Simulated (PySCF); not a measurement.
In(Me)3(NH3) cation (C₃H₁₂InN), SMILES N.[CH3][In]([CH3])[CH3] (of its parts, which are bonded in the computed structure), charge +1, multiplicity 2.

Geometry optimised at B3LYP-D3(BJ)/def2-SVP. The spin state was assumed, not searched. The isomer is the one that the SMILES or the coordinates give; other isomers of the formula were not compared. The def2 effective core potentials stand for the cores of In; spin–orbit coupling is left out.

Level of theory: PySCF with C-PCM-PBE0/def2-SVP.

The values are the electrostatic part of the solvation free energy, E(continuum) − E(gas) at the gas-phase geometry, in a cavity of scaled van der Waals radii (PySCF's table); cavitation and dispersion terms are not included. A continuum can't describe solvent molecules that bind to the metal.

Problem. Estimate the values in water (ε = 78.36), diethylether (ε = 4.24), acetonitrile (ε = 35.69). (The exact figures need the calculation; the answer reports its results.)

Solution. 
```json
[
 {"solvent": "water", "ε": "78.36", "ΔG(elec) (kcal/mol)": "-55.8"},
 {"solvent": "diethylether", "ε": "4.24", "ΔG(elec) (kcal/mol)": "-42.9"},
 {"solvent": "acetonitrile", "ε": "35.69", "ΔG(elec) (kcal/mol)": "-54.9"}
]
```
